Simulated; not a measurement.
Results of a calculation; reference values are marked as such.
All-electron atom: Sg V in [Rn] 5f14 6d2.

Level of theory: Dirac Kohn-Sham, Wu-Cohen GGA, spin-unpolarised, spherical densities, point nucleus; open shells are shared between the two j in proportion to 2j + 1 (a radial shooting solver on a logarithmic mesh with Libxc functionals).

Energy parts (eV):
| part | energy |
|---|---|
| total | -1110840.82 |
| kinetic | 1519508.83 |
| electron-nucleus | -3012193.73 |
| Hartree | 398896.99 |
| exchange-correlation | -17052.92 |

Orbitals (lengths in bohr, moments of r in powers of bohr; <r^-3> diverges for s and p1/2; r(90%) holds 90 % of the orbital's charge):
1s1/2: occ. 2; eigenvalue (eV) -165968.8; <r^2> 0.0001688; <r^4> 8.681e-08; r(90%) 0.0204; small-component weight 1.81e-01
2s1/2: occ. 2; eigenvalue (eV) -32873.88; <r^2> 0.002427; <r^4> 0.00001085; r(90%) 0.0715; small-component weight 4.39e-02
2p1/2: occ. 2; eigenvalue (eV) -31803.57; <r^2> 0.001610; <r^4> 5.907e-06; r(90%) 0.0610; small-component weight 4.41e-02
2p3/2: occ. 4; eigenvalue (eV) -23806.75; <r^2> 0.002764; <r^4> 0.00001509; <r^-3> 59890; r(90%) 0.0775; small-component weight 3.45e-02
3s1/2: occ. 2; eigenvalue (eV) -8688.138; <r^2> 0.01591; <r^4> 0.0003886; r(90%) 0.174; small-component weight 1.53e-02
3p1/2: occ. 2; eigenvalue (eV) -8209.524; <r^2> 0.01408; <r^4> 0.0003211; r(90%) 0.167; small-component weight 1.53e-02
3p3/2: occ. 4; eigenvalue (eV) -6299.607; <r^2> 0.02008; <r^4> 0.0006324; <r^-3> 15840; r(90%) 0.197; small-component weight 1.25e-02
3d3/2: occ. 4; eigenvalue (eV) -5601.479; <r^2> 0.01479; <r^4> 0.0003854; <r^-3> 2859; r(90%) 0.175; small-component weight 1.24e-02
3d5/2: occ. 6; eigenvalue (eV) -5254.736; <r^2> 0.01634; <r^4> 0.0004607; <r^-3> 1995; r(90%) 0.183; small-component weight 1.17e-02
4s1/2: occ. 2; eigenvalue (eV) -2425.417; <r^2> 0.07201; <r^4> 0.007420; r(90%) 0.362; small-component weight 5.86e-03
4p1/2: occ. 2; eigenvalue (eV) -2202.826; <r^2> 0.07066; <r^4> 0.007311; r(90%) 0.361; small-component weight 5.75e-03
4p3/2: occ. 4; eigenvalue (eV) -1670.951; <r^2> 0.09547; <r^4> 0.01319; <r^-3> 4515; r(90%) 0.418; small-component weight 4.66e-03
4d3/2: occ. 4; eigenvalue (eV) -1337.356; <r^2> 0.09167; <r^4> 0.01280; <r^-3> 788.2; r(90%) 0.417; small-component weight 4.44e-03
4d5/2: occ. 6; eigenvalue (eV) -1247.097; <r^2> 0.09893; <r^4> 0.01484; <r^-3> 531.7; r(90%) 0.432; small-component weight 4.20e-03
4f5/2: occ. 6; eigenvalue (eV) -807.8510; <r^2> 0.08680; <r^4> 0.01286; <r^-3> 141.6; r(90%) 0.418; small-component weight 3.85e-03
4f7/2: occ. 8; eigenvalue (eV) -781.9535; <r^2> 0.09005; <r^4> 0.01378; <r^-3> 129.6; r(90%) 0.426; small-component weight 3.76e-03
5s1/2: occ. 2; eigenvalue (eV) -618.9493; <r^2> 0.2858; <r^4> 0.1138; r(90%) 0.712; small-component weight 2.13e-03
5p1/2: occ. 2; eigenvalue (eV) -524.3761; <r^2> 0.3014; <r^4> 0.1285; r(90%) 0.735; small-component weight 2.02e-03
5p3/2: occ. 4; eigenvalue (eV) -379.2205; <r^2> 0.4068; <r^4> 0.2344; <r^-3> 1223; r(90%) 0.854; small-component weight 1.58e-03
5d3/2: occ. 4; eigenvalue (eV) -245.2826; <r^2> 0.4751; <r^4> 0.3350; <r^-3> 187.8; r(90%) 0.936; small-component weight 1.35e-03
5d5/2: occ. 6; eigenvalue (eV) -224.2883; <r^2> 0.5156; <r^4> 0.3954; <r^-3> 123.8; r(90%) 0.976; small-component weight 1.26e-03
6s1/2: occ. 2; eigenvalue (eV) -131.1632; <r^2> 1.294; <r^4> 2.373; r(90%) 1.52; small-component weight 5.62e-04
6p1/2: occ. 2; eigenvalue (eV) -100.6303; <r^2> 1.541; <r^4> 3.443; r(90%) 1.68; small-component weight 4.71e-04
6p3/2: occ. 4; eigenvalue (eV) -74.7577; <r^2> 2.224; <r^4> 7.182; <r^-3> 204.5; r(90%) 2.02; small-component weight 3.25e-04
5f5/2: occ. 6; eigenvalue (eV) -71.9080; <r^2> 0.8508; <r^4> 1.309; <r^-3> 21.26; r(90%) 1.31; small-component weight 8.05e-04
5f7/2: occ. 8; eigenvalue (eV) -68.1868; <r^2> 0.8984; <r^4> 1.470; <r^-3> 18.96; r(90%) 1.35; small-component weight 7.68e-04
6d3/2: occ. 0.8; eigenvalue (eV) -41.4104; <r^2> 3.797; <r^4> 22.18; <r^-3> 19.56; r(90%) 2.69; small-component weight 1.85e-04
7s1/2: occ. 0; eigenvalue (eV) -39.3607; <r^2> 6.549; <r^4> 59.80; r(90%) 3.42; small-component weight 1.20e-04
6d5/2: occ. 1.2; eigenvalue (eV) -39.2701; <r^2> 4.164; <r^4> 26.56; <r^-3> 12.57; r(90%) 2.81; small-component weight 1.68e-04
7p1/2: occ. 0; eigenvalue (eV) -31.6437; <r^2> 8.434; <r^4> 99.64; r(90%) 3.89; small-component weight 9.51e-05
7p3/2: occ. 0; eigenvalue (eV) -26.9636; <r^2> 11.25; <r^4> 174.7; <r^-3> 39.97; r(90%) 4.47; small-component weight 7.49e-05
7d3/2: occ. 0; eigenvalue (eV) -18.1770; <r^2> 18.95; <r^4> 498.4; <r^-3> 4.575; r(90%) 5.81; small-component weight 5.06e-05
6f5/2: occ. 0; eigenvalue (eV) -17.1103; <r^2> 14.02; <r^4> 296.2; <r^-3> 0.7787; r(90%) 5.16; small-component weight 4.76e-05
6f7/2: occ. 0; eigenvalue (eV) -16.9741; <r^2> 14.34; <r^4> 308.7; <r^-3> 0.7376; r(90%) 5.21; small-component weight 4.74e-05

The highest occupied level is 6d5/2 at -39.270 eV. The configuration is held as typed, so some empty levels lie below it. For comparison, the ionisation energy in NIST's Atomic Spectra Database is 47.2 eV (semi-empirical). In exact Kohn-Sham theory the highest level is minus the ionisation energy, but local and semilocal functionals leave it too shallow, through self-interaction and a potential that decays too fast; potentials with the right tail come closer. Summed over all electrons, <r^2> = 45.87 bohr^2, which gives a Langevin (diamagnetic) susceptibility term of -36.3 x 10^-6 cm^3/mol.

Beside tabulated values, note that spin-unpolarised runs miss the spin-polarisation part of the exchange energy of open shells.

The calculation behind this took 0.35 s on one thread (processor not recorded).
